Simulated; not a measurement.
The numbers below are computed, except where a source is named.
Ionisation ladder of curium, from Cm66+ to Cm87+. Each ion is in the ground configuration listed by NIST, and IE = E(next ion) - E(this ion). Level of theory: non-relativistic Kohn-Sham, TPSS, spin-polarised, spherical densities, point nucleus; open shells are filled with parallel spins first (spin-orbit coupling, left out, can overturn this in heavy ions); meta-GGA in the generalised Kohn-Sham scheme; relativity is left out, which matters for an element this heavy (a radial shooting solver on a logarithmic mesh with Libxc functionals).

species  configuration  E (hartree)  IE, Delta-SCF (eV)  -e(HOMO) (eV)     HOMO  <r> HOMO (bohr)  IE, NIST (eV)    kind  error (eV)
Cm66+    [Ar] 3d10 4s2  -24548.4045              4568.8         4535.0       4s            0.302           5110  theory      -541.2
Cm67+    [Ar] 3d10 4s1  -24380.5029              4648.7         4614.7    4s up            0.301           5200  theory      -551.3
Cm68+        [Ar] 3d10  -24209.6647              8296.0         8209.3       3d            0.130           8270  theory       +26.0
Cm69+         [Ar] 3d9  -23904.7905              8470.1         8382.9  3d down            0.129           8440  theory       +30.1
Cm70+         [Ar] 3d8  -23593.5200              8644.9         8557.4  3d down            0.128           8620  theory       +24.9
Cm71+         [Ar] 3d7  -23275.8272              8820.2         8732.4  3d down            0.128           8820  theory        +0.2
Cm72+         [Ar] 3d6  -22951.6917              8995.7         8908.0  3d down            0.127           9000  theory        -4.3
Cm73+         [Ar] 3d5  -22621.1040              9225.6         9135.1    3d up            0.126           9180  theory       +45.6
Cm74+         [Ar] 3d4  -22282.0683              9407.2         9316.3    3d up            0.125           9630  theory      -222.8
Cm75+         [Ar] 3d3  -21936.3590              9589.5         9498.3    3d up            0.125           9820  theory      -230.5
Cm76+         [Ar] 3d2  -21583.9518              9772.2         9680.8    3d up            0.124          10020  theory      -247.8
Cm77+         [Ar] 3d1  -21224.8284              9955.2         9863.7    3d up            0.124          10220  theory      -264.8
Cm78+             [Ar]  -20858.9812             10456.9        10379.5       3p            0.144          10760  theory      -303.1
Cm79+     [Ne] 3s2 3p5  -20474.6982             10610.4        10534.0  3p down            0.143          10920  theory      -309.6
Cm80+     [Ne] 3s2 3p4  -20084.7717             10760.7        10686.4  3p down            0.143          11100  theory      -339.3
Cm81+     [Ne] 3s2 3p3  -19689.3223             10964.4        10885.7    3p up            0.142          11270  theory      -305.6
Cm82+     [Ne] 3s2 3p2  -19286.3887             11120.4        11042.8    3p up            0.142          12740  theory     -1619.6
Cm83+     [Ne] 3s2 3p1  -18877.7201             11273.1        11197.6    3p up            0.141          12950  theory     -1676.9
Cm84+         [Ne] 3s2  -18463.4401             11590.8        11527.4       3s            0.150          13350  theory     -1759.2
Cm85+         [Ne] 3s1  -18037.4852             11752.5        11688.8    3s up            0.150          13550  theory     -1797.5
Cm86+             [Ne]  -17605.5898               27191          26985       2p           0.0545          27740  theory      -549.3
Cm87+     [He] 2s2 2p5  -16606.3503               27599          27396  2p down           0.0543          28180  theory      -580.9

Reference values: NIST Atomic Spectra Database (exp. = measured, semi-emp. = semi-empirical, theory = theoretical value adopted there). The ionisation energy per charge of the ion left behind rises most, in proportion, at Cm86+ ([Ne]), from 136.66 to 312.54 eV. Relativity is left out here, which matters for elements this heavy. Open shells are spherical and high-spin; term and fine-structure splittings are not resolved.

Timing: 23 timed runs behind this took 0.04 to 0.09 s of wall time each (median 0.08 s), on one thread (processor not recorded).
